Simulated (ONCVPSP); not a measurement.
Scattering properties, ONCV potential for Ra (Z = 88)

radium (Ra), optimised norm-conserving Vanderbilt (ONCV), made with ONCVPSP 4.0.1 (PBE, scalar-relativistic). Core [Xe] 4f14 5d10, reference 6s2 6p6 7s1.75 (charge +0.25). Waves: 6s+7s: rc 3.15 bohr, ncon 4, nbas 9, qcut 3.3 1/bohr, 2 projectors; 6p: rc 2.15 bohr, ncon 3, nbas 8, qcut 3.3 1/bohr, 2 projectors, debl 1.3 Ha; d scattering state at 0.06 Ha: rc 3.25 bohr, ncon 4, nbas 9, qcut 3.3 1/bohr, 2 projectors, debl 1.9 Ha. Local part: polynomial inside 1.85 bohr (lpopt 5, dvloc0 6 Ha). Core correction: polynomial model core, fcfact 0.7.

In the d channel the program set the typed energies aside and used 0.050, 1.950 Ha.

The phase is arctan(r·R′/R) of the radial function R(r), unwrapped; energies in Ha, scanned from -3 to 5 Ha. A pole is an energy at which the radial function vanishes at the test radius. The pseudo phase is shifted by a multiple of π to meet the all-electron one at the reference energy, and phase errors are pseudo minus all-electron; the curves can meet again beyond the range given. Levels narrower than the energy grid can be missing from the lists of poles. Where the grid stepped over a known ghost or core level, its pole and its step of π were put in at the level’s energy.

**Question.** For each channel, where are the poles, and over which energies does the pseudopotential scatter like the atom?

**Answer.**

| channel | radius (bohr) | reference energy (Ha) | poles, all-electron | poles, pseudo | unbroken range about the reference energy with phases within 0.05 rad | phase error 1 Ha above the reference energy (rad) |
| --- | --- | --- | --- | --- | --- | --- |
| s | 3.19 | -0.16 | -1.29, 1.29 | -1.29, 1.10, 2.76 | below 1.2 | -0.019 |
| p | 2.19 | -0.66 | 0.64 | 0.64 | below 2.7 | +0.000 |
| d | 3.31 | 0.05 | -2.59, 0.43, 2.99 | 0.43, 2.96 | -2.6 to 3.9 | -0.003 |

Phases in the d channel:

| E (Ha) | all-electron | pseudo |
| --- | --- | --- |
| -2.98 | 4.566 | 1.424 |
| -2.76 | 4.558 | 1.417 |
| -2.54 | 1.412 | 1.409 |
| -2.32 | 1.400 | 1.399 |
| -2.10 | 1.388 | 1.388 |
| -1.88 | 1.374 | 1.374 |
| -1.66 | 1.357 | 1.356 |
| -1.44 | 1.334 | 1.333 |
| -1.22 | 1.302 | 1.302 |
| -1.00 | 1.256 | 1.255 |
| -0.78 | 1.177 | 1.177 |
| -0.56 | 1.016 | 1.015 |
| -0.34 | 0.522 | 0.520 |
| -0.12 | -0.769 | -0.769 |
| 0.10 | -1.323 | -1.323 |
| 0.32 | -1.510 | -1.510 |
| 0.54 | -1.618 | -1.619 |
| 0.76 | -1.714 | -1.715 |
| 0.98 | -1.844 | -1.846 |
| 1.20 | -2.132 | -2.137 |
| 1.42 | -3.192 | -3.204 |
| 1.64 | -4.181 | -4.183 |
| 1.86 | -4.441 | -4.441 |
| 2.08 | -4.548 | -4.548 |
| 2.30 | -4.609 | -4.609 |
| 2.52 | -4.650 | -4.651 |
| 2.74 | -4.682 | -4.683 |
| 2.96 | -4.709 | -4.712 |
| 3.18 | -4.734 | -4.740 |
| 3.40 | -4.761 | -4.770 |
| 3.62 | -4.792 | -4.809 |
| 3.84 | -4.833 | -4.870 |
| 4.06 | -4.896 | -4.999 |
| 4.28 | -5.021 | -5.525 |
| 4.50 | -5.423 | -7.234 |
| 4.72 | -6.903 | -7.603 |
| 4.94 | -7.490 | -7.709 |

Time and hardware: the ONCVPSP run behind this needed 5.2 s (wall time) on one thread (processor not recorded).
